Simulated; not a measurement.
Es96+, configuration [He] 2s1.

Calculated with a radial shooting solver on a logarithmic mesh with Libxc functionals: Dirac Kohn-Sham, relativistic LDA (MacDonald-Vosko exchange, VWN5 correlation), spin-unpolarised, spherical densities, finite nucleus; Fermi nuclear charge, rms radius 5.85 fm (estimated from 0.836 A^(1/3) + 0.57 fm).

Energy parts (eV):
part                      energy
total                 -350402.49
kinetic                500558.48
electron-nucleus      -856046.67
Hartree                  6077.47
exchange-correlation     -991.77

Orbitals (lengths in bohr, moments of r in powers of bohr; r(max) is where P^2 peaks):
| orbital | occ. | eigenvalue (eV) | r(max) | <r> |
|---|---|---|---|---|
| 1s1/2 | 2 | -152554.3 | 0.007097 | 0.01222 |
| 2s1/2 | 1 | -39168.96 | 0.04239 | 0.04862 |
| 2p1/2 | 0 | -38938.76 | 0.02922 | 0.03855 |
| 2p3/2 | 0 | -32854.53 | 0.03851 | 0.04884 |
| 3s1/2 | 0 | -16557.28 | 0.1125 | 0.1167 |

The highest occupied level is 2s1/2 at -39169 eV. The electron density at the nucleus is 9.502e+06 e/bohr^3. The density falls to 0.001 e/bohr^3 at r = 0.20 bohr. For comparison, the ionisation energy in NIST's Atomic Spectra Database is 39451 eV (theoretical). In exact Kohn-Sham theory the highest level is minus the ionisation energy, but local and semilocal functionals leave it too shallow, through self-interaction and a potential that decays too fast; potentials with the right tail come closer. Summed over all electrons, <r^2> = 0.003289 bohr^2, which gives a Langevin (diamagnetic) susceptibility term of -0.0026 x 10^-6 cm^3/mol.

Beside tabulated values, note that spin-unpolarised runs miss the spin-polarisation part of the exchange energy of open shells.

Run time: the run behind this took 0.03 s (wall time) on one thread (processor not recorded).
